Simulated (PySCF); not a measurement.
**Atomic charges by several schemes**

C2H10O2SSi2.
Geometry (GFN2-xTB, Å), atoms numbered from 1 in this order:
```
atom  x, y, z in Å
C1    -3.3209    1.0969    0.5236
S2    -1.9072    0.4618    1.4793
Si3   -0.8199   -0.3696   -0.1342
O4     0.4385   -1.0359    0.6274
C5     1.4943   -1.6876    0.0333
O6     2.5913   -0.8965   -0.1620
Si7    2.7820    0.7195   -0.2208
H8    -4.0059    1.5502    1.2312
H9    -2.9773    1.8389   -0.1884
H10   -3.8093    0.2783    0.0069
H11   -0.4573    0.6725   -1.0936
H12   -1.6096   -1.3973   -0.8166
H13    1.1829   -2.1131   -0.9349
H14    1.7866   -2.5112    0.7017
H15    2.1879    1.2686   -1.4473
H16    4.2355    0.7357   -0.2499
H17    2.2015    1.4008    0.9334
```

Density: PBE0/pcSseg-1 (PySCF); schemes: Mulliken, IAO, Hirshfeld and ESP-fitted. Isolated species at its GFN2-xTB geometry (one conformer only). GFN2-xTB frequencies show an imaginary mode (47i cm⁻¹), so this geometry is no minimum at that level.

Give the atomic charges in each scheme.

In e:

```csv
atom,environment,Mulliken,IAO,Hirshfeld,ESP-fitted
C1,S-methyl carbon,-0.418,-0.504,-0.115,-0.374
S2,sulfur bonded to C and Si,-0.282,-0.173,-0.093,-0.233
Si3,oxygen-bound silicon,+0.750,+0.937,+0.362,+0.325
O4,silyl ether oxygen,-0.629,-0.636,-0.214,-0.290
C5,sp3 carbon bearing two oxygens,+0.380,+0.153,+0.086,+0.228
O6,silyl ether oxygen,-0.635,-0.638,-0.227,-0.444
Si7,oxygen-bound silicon,+0.667,+0.852,+0.373,+0.665
H8,methyl hydrogen,+0.166,+0.175,+0.056,+0.193
H9,methyl hydrogen,+0.153,+0.155,+0.046,+0.141
H10,methyl hydrogen,+0.153,+0.155,+0.046,+0.146
H11,Si–H hydrogen,-0.095,-0.161,-0.081,-0.026
H12,Si–H hydrogen,-0.094,-0.158,-0.085,-0.053
H13,methylene hydrogen,+0.086,+0.111,+0.036,+0.060
H14,methylene hydrogen,+0.114,+0.154,+0.048,+0.072
H15,Si–H hydrogen,-0.123,-0.158,-0.087,-0.153
H16,Si–H hydrogen,-0.102,-0.124,-0.077,-0.138
H17,Si–H hydrogen,-0.091,-0.140,-0.077,-0.120
```

Mean size of the charges over all atoms: IAO 0.317 e, Mulliken 0.291 e, ESP-fitted 0.215 e, Hirshfeld 0.124 e. Each set sums to the total charge, 0, to within 0.001 e. The Hirshfeld scheme weights the molecular density at each point by an atom's share of the summed free-atom densities.

Lowest charge. All schemes agree: Mulliken O6 (-0.635); IAO O6 (-0.638); Hirshfeld O6 (-0.227); ESP-fitted O6 (-0.444).

Highest charge. The schemes don't all agree: Mulliken Si3 (+0.750); IAO Si3 (+0.937); Hirshfeld Si7 (+0.373); ESP-fitted Si7 (+0.665).

How many electrons does the Mulliken scheme count on C1?

Z − q = 6 − (-0.418) = 6.418.

How closely do the schemes follow one another over all atoms?

Correlation coefficient and root-mean-square difference: IAO with Hirshfeld 0.98, 0.260 e; Mulliken with IAO 0.98, 0.096 e; Mulliken with Hirshfeld 0.96, 0.222 e; Mulliken with ESP-fitted 0.94, 0.148 e; IAO with ESP-fitted 0.93, 0.193 e; Hirshfeld with ESP-fitted 0.93, 0.133 e.

Sum the charges by element, for elements with more than one atom.

| element | atoms | Mulliken | IAO | Hirshfeld | ESP-fitted |
| --- | --- | --- | --- | --- | --- |
| C | 2 | -0.037 | -0.351 | -0.029 | -0.146 |
| Si | 2 | +1.417 | +1.789 | +0.736 | +0.990 |
| O | 2 | -1.264 | -1.274 | -0.441 | -0.733 |
| H | 10 | +0.166 | +0.009 | -0.173 | +0.122 |

These values come from a run that also computed NMR shieldings. Hardware: Intel Xeon at 2.50 GHz, one thread, shared host with 64 logical CPUs at a one-minute load of 62. Cost: 91 s wall, 78 s CPU, 0.78 GiB resident at most.
